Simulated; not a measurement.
Compare A (`N=C[SiH2]F`) with its isomer B (`N=C(F)[SiH3]`).

Computed with an electronic-structure code on PBE0-D4/def2-TZVP structures; ΔE is electronic, products minus reactants. CBS: MP2 limit from def2 TZ/QZ plus the TZ coupled-cluster correction, frozen cores. Functionals use def2-TZVPP. Each species was taken in one conformer, which may not be the lowest.

A:

```xyz
8

N    -1.317   -1.286   -0.069
C    -0.977   -0.088    0.179
Si    0.772    0.579   -0.007
F     1.658   -0.657   -0.510
H    -0.516   -1.841   -0.381
H    -1.776    0.582    0.522
H     0.840    1.656   -1.023
H     1.315    1.055    1.289
```

B:

```xyz
8

N     0.665    0.951    1.491
C    -0.058    0.104    0.929
F    -0.885   -0.615    1.716
Si   -0.218   -0.384   -0.900
H     1.248    1.437    0.815
H    -1.613   -0.151   -1.343
H     0.726    0.473   -1.657
H     0.134   -1.816   -1.051
```

(1) Which is lower in electronic energy at CCSD(T)/CBS, and by how much? (Best estimate.)

(2) Give E(B) − E(A) in kcal/mol with ωB97M-V, BLYP-D4, HF/def2-TZVPP, LDA (SPW92), CCSD(T)/def2-TZVPP, CCSD(T)/def2-SVP, r2SCAN-D4. (An estimate is asked.)

(3) Does the order hold for the free energy at 298.15 K (harmonic terms from PBE0-D4)? (Best estimate.)

Largest T1 diagnostic: 0.014.

Answers

(1) The calculation gave: A, by 39.3 kcal/mol.

(2) The program gave: ωB97M-V 36.5, BLYP-D4 34.9, HF/def2-TZVPP 39.7, LDA (SPW92) 30.9, CCSD(T)/def2-TZVPP 38.2, CCSD(T)/def2-SVP 33.1, r2SCAN-D4 35.3. None reverses the order clearly.

(3) Computed: Yes: G(B) − G(A) = +37.3 kcal/mol, for one conformer each.

From BLYP to BHLYP (50 % exact exchange), in def2-TZVPP and without D4, E(B) − E(A) moves by +3.6 kcal/mol. At CCSD(T), def2-SVP lies −6.2 kcal/mol from the extrapolated value and def2-TZVPP −1.0 kcal/mol.

Wall-clock times of runs on species here (8 atoms): BLYP-D4/def2-TZVPP single point (2 runs), 1.8 to 2.3 s each; PBE0-D4/def2-TZVPP single point (2 runs), 2.2 to 3.1 s each; r2SCAN-D4/def2-TZVPP single point (2 runs), 3.7 to 5.5 s each; wB97M-V/def2-TZVPP single point (2 runs), 8.5 to 12 s each; PBE0-D4/def2-TZVP relaxation (2 runs), 19 to 30 s each; PBE0-D4/def2-TZVP vibrational analysis (2 runs), 77 s to 1.8 min each. They ran on 2 threads of Arm Neoverse V1 or Arm Neoverse V2. The hosts were shared with other jobs. The program was a development build.
